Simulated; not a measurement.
Program: an electronic-structure code.

Input file:

```yaml
accuracy: low
crystal:
  lattice:
    - [7.15309, 0.0, 0.0]
    - [0.0, 7.15309, 0.0]
    - [0.0, 0.0, 7.15309]
  atoms:
    - { symbol: O, position: [0.25435497, 0.2899672, 0.12775932] }
    - { symbol: H, position: [0.32117809, 0.41669776, 0.12781007] }
    - { symbol: H, position: [0.12232501, 0.31579775, 0.15963904] }
    - { symbol: O, position: [0.41156452, 0.45570677, 0.67832417] }
    - { symbol: H, position: [0.34413111, 0.33532752, 0.70453838] }
    - { symbol: H, position: [0.4547132, 0.51015877, 0.80172984] }
    - { symbol: O, position: [0.09133065, 0.62355148, 0.60119303] }
    - { symbol: H, position: [0.10297858, 0.74422756, 0.67164157] }
    - { symbol: H, position: [0.23030639, 0.58086621, 0.63112816] }
    - { symbol: O, position: [0.65831292, 1.0568266, 0.58296731] }
    - { symbol: H, position: [0.57867769, 1.04590859, 0.47067467] }
    - { symbol: H, position: [0.55135194, 1.07994599, 0.65724214] }
    - { symbol: O, position: [0.87374499, 0.63209135, 0.28861714] }
    - { symbol: H, position: [0.76295933, 0.61064548, 0.37211895] }
    - { symbol: H, position: [0.96849179, 0.65385842, 0.39236123] }
    - { symbol: O, position: [0.73116961, 0.33733224, 0.07348854] }
    - { symbol: H, position: [0.82116041, 0.40884084, 0.1392385] }
    - { symbol: H, position: [0.7905256, 0.30919903, -0.05698322] }
    - { symbol: O, position: [0.50262961, 0.62503809, 0.08591963] }
    - { symbol: H, position: [0.56958326, 0.73996556, 0.05149517] }
    - { symbol: H, position: [0.58889884, 0.51590661, 0.06685251] }
    - { symbol: O, position: [0.23450018, 0.1071368, 0.71850778] }
    - { symbol: H, position: [0.10899528, 0.15785769, 0.72535681] }
    - { symbol: H, position: [0.25104932, 0.07660992, 0.58271432] }
    - { symbol: O, position: [0.37861341, 1.03476514, 0.36377419] }
    - { symbol: H, position: [0.32142509, 1.13515289, 0.27029627] }
    - { symbol: H, position: [0.37604014, 0.91739241, 0.28434827] }
    - { symbol: O, position: [0.90158155, 0.28509182, 0.72541775] }
    - { symbol: H, position: [0.9525723, 0.41752949, 0.70752339] }
    - { symbol: H, position: [0.82286244, 0.25422195, 0.61099891] }
    - { symbol: C, position: [0.97465085, 0.91910906, -0.00634823] }
    - { symbol: O, position: [1.09997886, 0.96675753, 0.08877128] }
    - { symbol: O, position: [0.87265495, 0.85289086, -0.11226006] }
basis:
  ecutwfc: 420.0
kpoints:
  mp_grid: { grid: [1, 1, 1] }
hamiltonian:
  xc: pbe
  dispersion: d3bj
scf:
  occupations: { method: fermi_dirac, width: 0.05 }
  lower_state_search: "off"
  max_iter: 67
md:
  timestep: 0.5
  n_steps: 25
  ensemble: nvt_langevin
  temperature: 400.0
  initial_velocities: maxwell_boltzmann
  seed: 551731
  temperature_schedule: [{ n_steps: 500, end_temperature: 100.0 }]
```

Run as:

```bash
$ dft run input.yaml --threads 1 --pin off --max-ram 3072MiB --backend cpu --events-out ev --progress --plain --runs-dir out
```

Problem. What does the program answer?

Solution. The program refused the input.

```
Error: invalid value for `md.temperature_schedule`: takes 500 steps (the sum of its n_steps), more than the run's md.n_steps: 25 — raise that, or shorten the schedule
```

Cost: the PBE-D3(BJ) dynamics run behind this (33 atoms in its input) lasted 0.05 s of wall time on one thread of Intel Xeon 6975P-C (Granite Rapids), with a peak memory of 0.11 GiB. The host was shared, so the time is rough. The program was a development build.
